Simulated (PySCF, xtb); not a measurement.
oxalic acid (C₂H₂O₄), SMILES C(C(=O)O)(=O)O.

GFN2-xTB in xtb at its own geometry gives an orbital gap of 3.26 eV and a dipole moment of 0.04 D.

Coordinates come from a ωB97X-D3(BJ)/def2-SVP optimisation. The values are those of a single conformer.

What does r2SCAN/def2-TZVP run with PySCF give? (The exact figures need the calculation; the answer reports its results.)

gap 3.98 eV (levels -6.91 and -2.93 eV), dipole 0.00 D.
